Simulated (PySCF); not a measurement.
Several orderings of computed values.

Species are written as SMILES; each is one conformer at its optimised geometry, gas phase, non-relativistic unless stated; the electronic structure was computed with PySCF and density fitting.

The conformers computed, where there is a choice (atom-mapped SMILES and torsion angles):
- `[CH3:1][C:2](=[S:3])[CH2:4][CH2:5][SiH2:6][CH:7]([Cl:8])[Cl:9]`: C1–C2–C4–C5 70°, C2–C4–C5–Si6 57°, C4–C5–Si6–C7 46°, C5–Si6–C7–Cl8 173°
- `[H]/[N:1]=[CH:2]\[C:3](=[CH:4]/[SiH2:5][SiH3:6])[CH2:7][SiH3:8]`: N1–C2–C3–C4 -175°, C3–C4–Si5–Si6 179°, C2–C3–C7–Si8 -84°
- `[CH:1]#[C:2][Si@@:3]([CH3:4])([SiH3:5])[SiH2:6][CH:7]=[CH2:8]`: C2–Si3–Si6–C7 -72°, Si3–Si6–C7–C8 18°
- `[CH2:1]=[CH:2][CH2:3][C:4](=[C:5]=[S:6])[SiH2:7][CH3:8]`: C1–C2–C3–C4 -108°, C2–C3–C4–C5 -97°, C3–C4–Si7–C8 -91°
- `[CH3:1][Si:2]([SiH3:3])([SiH3:4])[CH2:5][C:6]([F:7])([F:8])[F:9]`: C1–Si2–C5–C6 180°, Si2–C5–C6–F7 -60°
- `[CH3:1][O:2][CH2:3]/[CH:4]=[CH:5]/[Cl:6]`: C1–O2–C3–C4 180°, O2–C3–C4–C5 0°
- `[O:1]=[CH:2][NH:3][C:4]1=[CH:5][CH2:6][CH:7]=[CH:8]1`: O1–C2–N3–C4 0°, C2–N3–C4–C5 180°
- `[Cl:1][CH2:2][CH:3]1[CH2:4][O:5][CH2:6]1`: Cl1–C2–C3–C4 -170°
- `[F:1][CH2:2]/[C:3]([F:4])=[C:5]1/[CH2:6][CH:7]=[CH:8][CH2:9][O:10]1`: F1–C2–C3–F4 94°

Task: Rank by HOMO energy, lowest first (PBE0/pcSseg-1 at GFN2-xTB geometries).
A. `FC(F)(F)C[Si]([SiH3])([SiH3])C`
B. `[SiH2](C)C(=C=S)CC=C`
C. `CC(=S)CC[SiH2]C(Cl)Cl`
D. `C#C[Si@@](C)([SiH3])[SiH2]C=C`
E. `[H]/N=C\C(=C/[SiH2][SiH3])C[SiH3]`

Result: A (-8.22 eV), D (-7.58 eV), E (-7.46 eV), C (-6.65 eV), B (-6.31 eV).

Task: Rank by smallest rotational constant, lowest first (GFN2-xTB).
A. `ClCC1COC1`
B. `[H]/N=C\C(=C/[SiH2][SiH3])C[SiH3]`
C. `O=CNC1=CCC=C1`
D. `C=CCC(=C=S)[SiH2]C`
E. `C[Si]([SiH3])([SiH3])CC(F)(F)F`
F. `COC/C=C/Cl`

Result: B (0.417 GHz), E (0.572 GHz), D (0.695 GHz), F (0.951 GHz), C (1.145 GHz), A (1.359 GHz).

Task: Rank by dipole moment, lowest first (PBE0/pcSseg-1 at GFN2-xTB geometries).
A. `[H]/N=C\C(=C/[SiH2][SiH3])C[SiH3]`
B. `C[Si]([SiH3])([SiH3])CC(F)(F)F`
C. `FC/C(F)=C1/CC=CCO1`
D. `CC(=S)CC[SiH2]C(Cl)Cl`
E. `C=CCC(=C=S)[SiH2]C`

Result: E (1.89 D), A (2.39 D), B (2.61 D), C (3.80 D), D (4.43 D).

Task: By how much do the two ends of that ranking differ?

Result: By 2.54 D, between `CC(=S)CC[SiH2]C(Cl)Cl` and `C=CCC(=C=S)[SiH2]C`.

Task: Rank by HOMO–LUMO gap, highest first (PBE0/pcSseg-1 at GFN2-xTB geometries).
A. `C=CCC(=C=S)[SiH2]C`
B. `[H]/N=C\C(=C/[SiH2][SiH3])C[SiH3]`
C. `FC/C(F)=C1/CC=CCO1`
D. `C#C[Si@@](C)([SiH3])[SiH2]C=C`
E. `C[Si]([SiH3])([SiH3])CC(F)(F)F`

Result: E (7.55 eV), D (6.84 eV), C (6.06 eV), B (5.60 eV), A (4.34 eV).

Task: By how much do the two ends of that ranking differ?

Result: By 3.21 eV, between `C[Si]([SiH3])([SiH3])CC(F)(F)F` and `C=CCC(=C=S)[SiH2]C`.

Timing: 9 timed runs behind this (inputs of 13 to 21 atoms) took 15 s to 1.9 min of wall time each (median 72 s), on one thread of various AMD EPYC, Arm Neoverse and Intel Xeon processors. The hosts were shared with other jobs, which can slow a run.
